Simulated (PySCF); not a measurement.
CH11NOSi3, SMILES C[Si@@H]([SiH3])O[SiH2]N. Heavy atoms are numbered as in [CH3:1][Si@@H:2]([SiH3:3])[O:4][SiH2:5][NH2:6]. Hydrogens are named by the atom that carries them.

Geometry: B3LYP-D3(BJ)/def2-SVP. The structure was generated by enumeration; whether it is a known compound was not checked. One conformer was computed; it need not be the lowest.

Computed with ωB97X/def2-TZVP run with PySCF.

ESP charges are fitted to the potential on shells at 1.4 to 2.0 van der Waals radii. Atomic charges (e), one atom of each kind:

```tsv
atom	meta-Löwdin	ESP fit	IAO	Löwdin	Mulliken
C1 (CH3)	-0.60	-0.83	-0.73	-0.45	-0.48
Si2 (SiH)	0.83	(withheld)	0.94	0.07	0.40
Si3 (SiH3)	0.19	-0.07	0.28	0.12	0.04
O4	-0.85	-0.56	-0.90	-0.02	-0.42
Si5 (SiH2)	0.98	(withheld)	1.14	0.08	0.48
N6 (NH2)	-0.74	-1.12	-0.87	-0.25	-0.65
H on C1	0.13	(withheld)	0.16	0.13	0.13
H on Si2	-0.13	-0.19	-0.16	-0.03	-0.05
H on Si3	-0.09	(withheld)	-0.12	-0.04	-0.05
H on Si5	-0.13	-0.12	-0.17	-0.05	-0.05
H on N6	0.24	(withheld)	0.27	0.16	0.25
```

Task: Some entries are withheld; supply them. (An estimate is asked for; the answer gives what the named calculation found.)

Result: 
- Si2 (SiH), ESP fit: 0.87
- Si5 (SiH2), ESP fit: 0.75
- H on C1, ESP fit: 0.19
- H on Si3, ESP fit: -0.03
- H on N6, ESP fit: 0.43

Computed Mayer and Wiberg (Löwdin basis) orders of the bonds:
```
bond     Mayer  Wiberg
-------  -----  ------
C1–Si2    0.99    1.22
Si2–Si3   0.94    1.07
Si2–O4    1.11    1.53
O4–Si5    1.09    1.54
Si5–N6    1.14    1.54
```
